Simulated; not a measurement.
Born–Oppenheimer molecular dynamics of BF$_{2}$H$_{4}$N (8 atoms, charge 0, multiplicity 1). It starts at the highest image of a converged band. Of that band: The profile has 2 maxima (images 2, 4) with wells between them (image 3): this band takes more than one step, which may be the mechanism or a detour left from its start path. Neighbouring images differ by up to 1.4 eV, so the band resolves the path poorly. A vibrational analysis at the climbing image gives one clearly imaginary mode, 1322i cm⁻¹: a first-order saddle point.

These are results of an electronic-structure code, RKS PBE-D4/def2-SVPD, not measurements.

| Property | Result |
| --- | --- |
| ensemble | NVE (velocity Verlet) |
| time step | 0.5 fs |
| steps asked | 200 |
| starting velocities drawn for | 100 K |
| seed | 3013 |

First frame:

```xyz
8
Properties=species:S:1:pos:R:3
B -0.032 0.255 0.242
N -0.014 0.058 1.785
H -0.811 -0.415 2.215
H 0.879 -0.172 2.223
F 1.174 0.054 -0.369
F -1.161 -0.223 -0.366
H -0.204 1.690 0.284
H -0.172 1.308 1.256
```

Problem. How far do the bonds stretch over the last three quarters of this one trajectory? (Pairs bonded in most of those frames.)

Solution. 
```
 bond  mean (Å)  spread (Å)  shortest  longest
B1–F5     1.384       0.043      1.29     1.46
B1–F6     1.392       0.053      1.28     1.47
B1–H7     1.219       0.024      1.17     1.26
N2–H3     1.035       0.031      0.97     1.11
N2–H4     1.036       0.037      0.96     1.11
N2–H8     1.037       0.055      0.94     1.16
```

Mean temperature of the second half: 841 K. The conserved energy stayed within 0.5 meV per atom of its start (net change 0.13 meV per atom), so the integration is sound. The kinetic energy rose, since the run started high on the potential surface and went downhill. A run of 0.1 ps of so small a system gives no equilibrium averages. The orbitals stay closed-shell, which can raise the energy where a bond breaks towards radicals; this wasn't checked here.

Run time: 2.7 min on 4 threads of Arm Neoverse V1, on a shared host, peak memory 0.14 GiB.
